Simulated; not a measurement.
CH₈AlGeN, SMILES `[CH3][AlH][GeH2][NH2]`. Total charge 0; spin multiplicity 1.

Cartesian coordinates in Å:
```
C 1.408 1.663 0.209
Al 1.278 -0.264 0.512
Ge -0.831 -1.496 -0.022
N -2.221 -0.473 -0.732
H 0.489 2.105 -0.180
H 2.215 1.885 -0.498
H 1.667 2.182 1.139
H 2.538 -1.041 1.103
H -1.441 -2.169 1.230
H -0.602 -2.621 -1.058
H -1.969 -0.025 -1.604
H -2.530 0.255 -0.100
```

What are the harmonic wavenumbers in cm⁻¹ at PBE0-D4/def2-TZVP (finite differences of forces, unscaled)? (An estimate is asked.)

The program gave: 35, 44, 75, 85, 184, 271, 299, 396, 533, 595, 607, 645, 659, 667, 747, 773, 851, 945, 1213, 1434, 1441, 1583, 1886, 2096, 2103, 3030, 3101, 3130, 3540, 3631.

Is this a minimum?

Yes, all 30 modes are real.

Give the ideal-gas thermochemistry at 298.15 K and 1 bar (rigid rotor, harmonic oscillator; point group Cs, symmetry number 1).

Zero-point energy 218.9 kJ/mol; H(298) − E = 245.3 kJ/mol; entropy 402.4 J/(mol·K), of which translation 169.9, rotation 115.1, vibration 117.4; G(298) − E = 125.3 kJ/mol. Modes under 100 cm⁻¹ are hindered rotations or soft bends, so the harmonic entropy is rough.

Rotational constants (cm⁻¹)?

0.2046, 0.05655, 0.04574.

Wall times of runs on this molecule (12 atoms): PBE0-D4/def2-TZVP relaxation, 2.4 min; PBE0-D4/def2-TZVP vibrational analysis, 3 min. They ran on 4 threads of Arm Neoverse V2. The hosts were shared, so the times are rough. The program was a development build.
